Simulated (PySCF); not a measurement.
CH3BeFO, singlet, at a GFN2-xTB geometry (such geometries of metal compounds can be far from the true shape); HF/6-31G, IEF-PCM(water) in PySCF.

PySCF was given this input:
```python
from pyscf import gto, scf, solvent

mol = gto.M(
    atom='''
Be   -0.50170052    0.21775493    0.59373805
F    -1.37139021    0.54353564    1.62744781
O     0.34935493   -0.12746198   -0.41553657
C     1.20617691   -0.49362905   -1.43003884
H     1.57146220    0.39576392   -1.95304373
H     2.06092456   -1.03979844   -1.01878504
H     0.68502638   -1.13733582   -2.14562809
''',
    basis='6-31g',
    verbose=4,
)

mf = scf.RHF(mol)
mf = mf.PCM()
mf.with_solvent.method = 'IEF-PCM'
mf.with_solvent.eps = 78.3553
mf.kernel()
```

It wrote (shortened):

```
PySCF version 2.14.0

[INPUT] verbose = 4
[INPUT] num. atoms = 7
[INPUT] num. electrons = 30
[INPUT] charge = 0
[INPUT] spin (= nelec alpha-beta = 2S) = 0
[INPUT] symmetry False subgroup None
[INPUT] Mole.unit = angstrom
[INPUT] Symbol           X                Y                Z      unit          X                Y                Z       unit  Magmom
[INPUT]  1 Be    -0.501700520000   0.217754930000   0.593738050000 AA   -0.948076579352   0.411497179974   1.122002304233 Bohr   0.0
[INPUT]  2 F     -1.371390210000   0.543535640000   1.627447810000 AA   -2.591551906810   1.027133498540   3.075430642923 Bohr   0.0
[INPUT]  3 O      0.349354930000  -0.127461980000  -0.415536570000 AA    0.660185137967  -0.240868233495  -0.785250312041 Bohr   0.0
[INPUT]  4 C      1.206176910000  -0.493629050000  -1.430038840000 AA    2.279344017674  -0.932823711629  -2.702381755091 Bohr   0.0
[INPUT]  5 H      1.571462200000   0.395763920000  -1.953043730000 AA    2.969633173106   0.747885418784  -3.690717758999 Bohr   0.0
[INPUT]  6 H      2.060924560000  -1.039798440000  -1.018785040000 AA    3.894582981790  -1.964934276350  -1.925224705404 Bohr   0.0
[INPUT]  7 H      0.685026380000  -1.137335820000  -2.145628090000 AA    1.294512246302  -2.149253211458  -4.054649455274 Bohr   0.0

nuclear repulsion = 90.8123605594301
number of shells = 26
number of NR pGTOs = 100
number of NR cGTOs = 42
basis = 6-31g
ecp = {}

******** <class 'pyscf.solvent._attach_solvent.PCMRHF'> ********
method = PCMRHF
initial guess = minao
damping factor = 0
level_shift factor = 0
DIIS = <class 'pyscf.scf.diis.CDIIS'>
diis_start_cycle = 1
diis_space = 8
diis_damp = 0
SCF conv_tol = 1e-09
SCF conv_tol_grad = None
SCF max_cycles = 50
direct_scf = True
direct_scf_tol = 1e-13
******** <class 'pyscf.solvent.pcm.PCM'> (In testing) ********

WARN: PCM is an experimental feature. It is still in testing.
Features and APIs may be changed in the future.

lebedev_order = 29 (302 grids per sphere)
eps = 78.3553
frozen = False
Set gradient conv threshold to 3.16228e-05
Initial guess from minao.
PCM E_diel = -0.00074089695089243
Solvent Energy = -0.00074089695089243
init E= -228.902067343308
  HOMO = -0.364058486829042  LUMO = -0.0166058072877395  gap/eV = 9.45467
PCM E_diel = -0.0144656929595276
Solvent Energy = -0.0144656929595276
cycle= 1 E= -228.54026725751  delta_E= 0.362  |g|= 0.663  |ddm|= 2.38
  HOMO = -0.392467047008666  LUMO = 0.165414536812871  gap/eV = 15.18073
PCM E_diel = -0.0104012622275423
Solvent Energy = -0.0104012622275423
cycle= 2 E= -228.606142216686  delta_E= -0.0659  |g|= 0.391  |ddm|= 0.631
  HOMO = -0.450761997691258  LUMO = 0.154832704057678  gap/eV = 16.47907
PCM E_diel = -0.0119038830102134
Solvent Energy = -0.0119038830102134
cycle= 3 E= -228.631781883967  delta_E= -0.0256  |g|= 0.0384  |ddm|= 0.22
  HOMO = -0.439742728293836  LUMO = 0.158181280065538  gap/eV = 16.27034
PCM E_diel = -0.0118694306424044
Solvent Energy = -0.0118694306424044
cycle= 4 E= -228.632357305943  delta_E= -0.000575  |g|= 0.0112  |ddm|= 0.0531
  HOMO = -0.442709748697311  LUMO = 0.157838194445395  gap/eV = 16.34174
PCM E_diel = -0.0119089199123518
Solvent Energy = -0.0119089199123518
cycle= 5 E= -228.632393435418  delta_E= -3.61e-05  |g|= 0.00295  |ddm|= 0.0106
  HOMO = -0.44242038157072  LUMO = 0.157649405576929  gap/eV = 16.32873
PCM E_diel = -0.0119342620934666
Solvent Energy = -0.0119342620934666
cycle= 6 E= -228.632397529739  delta_E= -4.09e-06  |g|= 0.00116  |ddm|= 0.00447
  HOMO = -0.442460471480708  LUMO = 0.157620238786479  gap/eV = 16.32903
PCM E_diel = -0.0119350144519327
Solvent Energy = -0.0119350144519327
cycle= 7 E= -228.632397896804  delta_E= -3.67e-07  |g|= 0.000176  |ddm|= 0.00111
  HOMO = -0.442467853228709  LUMO = 0.157622002482809  gap/eV = 16.32928
PCM E_diel = -0.0119356311280168
Solvent Energy = -0.0119356311280168
cycle= 8 E= -228.632397911848  delta_E= -1.5e-08  |g|= 3.13e-05  |ddm|= 0.000262
  HOMO = -0.442465478959077  LUMO = 0.157620935558202  gap/eV = 16.32918
PCM E_diel = -0.0119357082198286
Solvent Energy = -0.0119357082198286
cycle= 9 E= -228.632397912449  delta_E= -6.01e-10  |g|= 6.93e-06  |ddm|= 7.16e-05
  HOMO = -0.442464791435904  LUMO = 0.15762127490035  gap/eV = 16.32917
PCM E_diel = -0.0119357224964495
Solvent Energy = -0.0119357224964495
Extra cycle  E= -228.632397912472  delta_E= -2.3e-11  |g|= 3.05e-06  |ddm|= 9.77e-06
converged SCF energy = -228.632397912472
```
